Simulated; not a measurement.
The lawrencium ion Lr11+, 92 electrons, occupied as [Rn] 5f6 (the NIST ground configuration).

Method: Dirac Kohn-Sham, Slater X-alpha with alpha = 0.667, spin-unpolarised, spherical densities, finite nucleus; open shells fill j = l - 1/2 first; Fermi nuclear charge, rms radius 5.95 fm (estimated from 0.836 A^(1/3) + 0.57 fm); computed with a radial shooting solver on a logarithmic mesh with Libxc functionals.

Energy parts (hartree):
| part | energy |
|---|---|
| total | -37662.6474 |
| kinetic | 49576.6814 |
| electron-nucleus | -99765.9514 |
| Hartree | 13083.2266 |
| exchange | -556.6040 |

Orbitals (lengths in bohr, moments of r in powers of bohr; r(max) is where P^2 peaks):
orbital  occ.  eigenvalue (hartree)  <1/r>    r(max)
1s1/2       2             -5635.553  152.4  0.006502
2s1/2       2             -1107.302  39.68   0.04048
2p1/2       2             -1074.609  39.85   0.02772
2p3/2       4             -823.9152  26.00   0.03821
3s1/2       2             -295.0494  14.20    0.1152
3p1/2       2             -279.5416  14.16    0.1057
3p3/2       4             -220.1081  10.47    0.1262
3d3/2       4             -195.6382  10.38   0.09607
3d5/2       6             -184.4925  9.733    0.1013
4s1/2       2             -85.55878  6.093    0.2551
4p1/2       2             -78.22961  5.997    0.2498
4p3/2       4             -61.84657  4.732    0.2883
4d3/2       4             -50.28242  4.565    0.2745
4d5/2       6             -47.42525  4.336    0.2850
4f5/2       6             -32.19376  4.109    0.2359
4f7/2       8             -31.38414  4.024    0.2404
5s1/2       2             -25.88002  2.805    0.5142
5p1/2       2             -22.75795  2.700    0.5224
5p3/2       4             -18.27794  2.220    0.5964
5d3/2       4             -13.65188  2.024    0.6240
5d5/2       6             -12.96757  1.936    0.6458
5f5/2       6              -7.58724  1.588    0.7155
5f7/2       0              -7.44975  1.558    0.7273
6s1/2       2              -9.16407  1.308     1.017
6p1/2       2              -8.02401  1.224     1.069
6p3/2       4              -6.91606  1.042     1.217

The highest occupied level is 6p3/2 at -188.20 eV. The configuration is held as typed, so some empty levels lie below it. The density falls to 0.001 e/bohr^3 at r = 2.53 bohr.

The calculation behind this took 0.16 s of wall time on one thread (processor not recorded).
